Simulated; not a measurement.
Reactions of C$_{3}$H$_{9}$FOSi, SMILES `CCO[SiH](C)F`.

Calculated with an electronic-structure code (gas phase, PBE0-D4/def2-TZVP geometries, no zero-point term in ΔE). CBS: MP2 limit from def2 TZ/QZ plus the TZ coupled-cluster correction, frozen cores. This one scheme is used for every species. Functionals use def2-TZVPP. B3LYP here is the variant with VWN-RPA as its local correlation; programs differ in this. For Br, Ge, Se outer-core shells are correlated without core-valence functions, which leaves a few kJ/mol of doubt a bond. Scalar relativity is left out up to krypton. One conformer a species, not always the lowest.

```tsv
reaction	B3LYP-D4 (kJ/mol)	ωB97M-V (kJ/mol)
`CCO[SiH](C)F` + `B[NH][GeH3]` → `B[N](C)[GeH3]` + `CO[SiH](C)F`	40	43
`CCO[SiH](C)F` + H₂Se → `CC[SeH]` + `C[SiH](O)F`	-32	-35
`CCO[SiH](C)F` + `[NH2][Al]([F])[F]` → `C[NH][Al]([F])[F]` + `CO[SiH](C)F`	51	55
`CCO[SiH](C)F` + `BOC` → `BOCCC` + `C[SiH](O)F`	-46	-53
`CCO[SiH](C)F` + `C=NB(F)F` → `CCO[Si](C)(F)F` + `C=NBF`	-36	-34
`CCO[SiH](C)F` + H₂Se → `C[SiH](F)[SeH]` + `CCO`	52	50
`CCO[SiH](C)F` + HBr → `C[SiH](F)Br` + `CCO`	16	12
```

Question: Give the CCSD(T)/CBS values in the same order. (Estimate.)

Answer: Computed: 41, -41, 56, -57, -35, 47, 11 kJ/mol.

Largest T1 diagnostic: 0.014, for `C=NBF`.

Wall-clock times of runs on species here: PBE0-D4/def2-TZVP vibrational analysis (15 runs), 3.5 s to 3.8 min each. They ran on 2 to 4 threads of various AMD EPYC, Arm Neoverse and Intel Xeon processors (where recorded), plus one NVIDIA H100 GPU for one of the runs. Some shared hosts and GPUs; development build.
